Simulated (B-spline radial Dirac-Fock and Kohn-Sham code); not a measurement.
Model: ΔSCF Dirac-Fock with Breit, self-energy and vacuum polarisation, finite nucleus, configuration average. Program: a radial finite-basis atomic code. Free neutral atoms.

Q: Order these X-ray lines by photon energy, lowest first.
A. Po Lγ2
B. Tc Kα2
C. Os Lγ4
D. Cd Kβ2''
E. Ac Lβ2
F. Pb Lγ1

A: C (12930.2 eV), F (14760.3 eV), E (15224.9 eV), A (16075.5 eV), B (18249.0 eV), D (26633.9 eV).

Values without a named source are computed, but for edge energies of neutral atoms, which are taken from tables.
